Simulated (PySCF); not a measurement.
Screening by computed properties: pick the candidate that meets the target.

Each SMILES stands for a single optimised conformer of the isolated species, non-relativistic unless stated; the electronic structure was computed with PySCF and density fitting.

The conformers computed, where there is a choice (atom-mapped SMILES and torsion angles):
- `[CH:1]#[C:2][CH2:3][C:4](=[O:5])[O:6][CH:7]=[CH2:8]`: C2–C3–C4–O5 1°, C3–C4–O6–C7 180°, C4–O6–C7–C8 180°
- `[CH3:1][CH2:2][CH2:3][C@@H:4]1[CH2:5][O:6]1`: C1–C2–C3–C4 66°, C2–C3–C4–C5 -97°
- `[CH:1]#[C:2][C:3](=[O:4])[O:5][CH2:6][CH:7]=[CH2:8]`: C2–C3–O5–C6 179°, C3–O5–C6–C7 -82°, O5–C6–C7–C8 126°
- `[CH2:1]=[CH:2][P@@:3](=[O:4])([OH:5])[CH2:6][SiH3:7]`: C1–C2–P3–O4 5°, C2–P3–C6–Si7 67°, H–O5–P3–C2 -107°

(1) Wanted: static isotropic polarisability below 70 au (PBE0/def2-SVPD) and lowest singlet excitation below 7 eV (TDDFT PBE0/def2-SVPD), at GFN2-xTB geometries. Which candidate meets both?
A. `O=[PH]1C=CC=C1`
B. `O(C(=O)CC#C)C=C`
C. `CCC[C@@H]1CO1`
D. `C#C[Si@H]([SiH3])C#N`

(2) Wanted: HOMO energy above -7.7 eV (PBE0/def2-SVPD) and HOMO–LUMO gap below 6 eV (PBE0/def2-SVPD), at GFN2-xTB geometries. Which candidate meets both?
A. `O=[PH]1C=CC=C1`
B. `CC(=O)C#CC(C)=O`
C. `C#CC(OCC=C)=O`
D. `CCC[C@@H]1CO1`
E. `[SiH3][Si@@H](C#C)C#N`
F. `O=C(OC=C)CC#C`

(3) Wanted: electronic spatial extent ⟨r²⟩ about the centre of nuclear charge between 1150 bohr² and 1200 bohr² (PBE0/def2-SVPD) and dipole moment below 4.4 D (PBE0/def2-SVPD), at GFN2-xTB geometries. Which candidate meets both?
A. `C(=O)(C)C#CC(=O)C`
B. `C=C[P@@](=O)(O)C[SiH3]`
C. `C#CCC(=O)OC=C`
D. `C#CC(=O)OCC=C`
E. `C1C=C[PH](C=1)=O`
F. `[Si@@H](C#C)([SiH3])C#N`

(4) Wanted: smallest rotational constant above 2 GHz (GFN2-xTB) and lowest triplet excitation (Tamm–Dancoff) below 3 eV (TDA PBE0/def2-SVPD), at GFN2-xTB geometries. Which candidate meets both?
A. `C(#CC(=O)C)C(C)=O`
B. `O=[PH]1C=CC=C1`
C. `C#CC(=O)OCC=C`
D. `CCC[C@@H]1CO1`
E. `C#C[Si@H]([SiH3])C#N`

Answers

(1) A. Computed values:
```csv
species,static isotropic polarisability,lowest singlet excitation
CCC[C@@H]1CO1,62.3 au,7.57 eV
O=[PH]1C=CC=C1,66.7 au,3.95 eV
O(C(=O)CC#C)C=C,78.6 au,5.79 eV
C#C[Si@H]([SiH3])C#N,91.9 au,5.93 eV
```

(2) A. Computed values:
```csv
species,HOMO energy,HOMO–LUMO gap
[SiH3][Si@@H](C#C)C#N,-8.57 eV,7.57 eV
CC(=O)C#CC(C)=O,-8.15 eV,5.83 eV
C#CC(OCC=C)=O,-8.01 eV,6.62 eV
CCC[C@@H]1CO1,-7.83 eV,8.59 eV
O=C(OC=C)CC#C,-7.62 eV,6.93 eV
O=[PH]1C=CC=C1,-7.47 eV,5.10 eV
```

(3) B. Computed values:
| species | electronic spatial extent ⟨r²⟩ about the centre of nuclear charge | dipole moment |
| --- | --- | --- |
| C1C=C[PH](C=1)=O | 590 bohr² | 4.67 D |
| [Si@@H](C#C)([SiH3])C#N | 1055 bohr² | 4.04 D |
| C#CC(=O)OCC=C | 1128 bohr² | 1.75 D |
| C=C[P@@](=O)(O)C[SiH3] | 1172 bohr² | 2.60 D |
| C#CCC(=O)OC=C | 1269 bohr² | 1.98 D |
| C(=O)(C)C#CC(=O)C | 1403 bohr² | 3.28 D |

(4) B. Computed values:
```
             species  smallest rotational constant  lowest triplet excitation (Tamm–Dancoff)
   C(#CC(=O)C)C(C)=O                     0.818 GHz                                   3.35 eV
       C#CC(=O)OCC=C                     1.039 GHz                                   4.41 eV
C#C[Si@H]([SiH3])C#N                     1.112 GHz                                   4.88 eV
       CCC[C@@H]1CO1                     1.875 GHz                                   7.43 eV
      O=[PH]1C=CC=C1                     2.142 GHz                                   2.53 eV
```

Timing: 7 timed runs behind this (TDDFT PBE0/def2-SVPD; inputs of 11 to 16 atoms) took 15 to 97 s of wall time each (median 36 s), on one thread of various Arm Neoverse and Intel Xeon processors (where recorded). Some hosts were shared with other jobs, which can slow a run.
